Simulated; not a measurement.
The molybdenum ion Mo9+, 33 electrons, occupied as [Ar] 3d10 4s2 4p3.

All-electron calculation, non-relativistic Kohn-Sham, LB94 model potential, spin-polarised, spherical densities, point nucleus; open shells are filled with parallel spins first (spin-orbit coupling, left out, can overturn this in heavy ions); relativity is left out, which matters for an element this heavy. Program: a radial shooting solver on a logarithmic mesh with Libxc functionals.

Energy parts (eV):
part                   energy
kinetic            107856.500
electron-nucleus  -251228.375
Hartree             38964.959
(The LB94 potential has no energy functional, so no total or exchange-correlation energy is given.)

Orbitals (lengths in bohr, moments of r in powers of bohr; <r^-3> diverges for s and p1/2; r(90%) holds 90 % of the orbital's charge):
orbital  occ.  eigenvalue (eV)      <r>  <r^-3>      <r^4>  r(90%)
1s up       1        -19604.43  0.03625       -  7.820e-06  0.0645
1s down     1        -19604.48  0.03625       -  7.819e-06  0.0645
2s up       1        -2881.165   0.1582       -   0.001475   0.243
2s down     1        -2880.788   0.1583       -   0.001475   0.243
2p up       3        -2672.008   0.1355    2328  0.0009869   0.220
2p down     3        -2671.368   0.1355    2328  0.0009872   0.220
3s up       1        -629.6924   0.4393       -    0.07445   0.647
3s down     1        -629.4458   0.4402       -    0.07509   0.648
3p up       3        -548.4702   0.4333   383.0    0.07642   0.652
3p down     3        -548.2560   0.4343   381.4    0.07715   0.654
3d up       5        -399.5439   0.4089   57.72    0.07576   0.651
3d down     5        -399.4593   0.4100   57.50    0.07653   0.653
4s up       1        -212.4667    1.039       -      2.101    1.49
4s down     1        -211.5054    1.028       -      2.026    1.47
4p up       3        -186.6561    1.092   74.91      2.631    1.58
4p down     0        -185.3460    1.080   78.79      2.538    1.56

The highest occupied level is 4p up at -186.66 eV. The electron density at the nucleus is 5.174e+04 e/bohr^3. Summed over all electrons, <r^2> = 10.39 bohr^2, which gives a Langevin (diamagnetic) susceptibility term of -8.23 x 10^-6 cm^3/mol. The spin density at the nucleus is -1.797 e/bohr^3 (1s -0.654, 2s 0.953, 3s 1.845, 4s -3.940). The density falls to 0.001 e/bohr^3 at r = 2.32 bohr. Spin moment in Bohr magnetons: 3. For comparison, the ionisation energy in NIST's Atomic Spectra Database is 186 eV (semi-empirical). In exact Kohn-Sham theory the highest level is minus the ionisation energy, but local and semilocal functionals leave it too shallow, through self-interaction and a potential that decays too fast; potentials with the right tail come closer.

Run time: the run behind this took 0.15 s on one thread (processor not recorded).
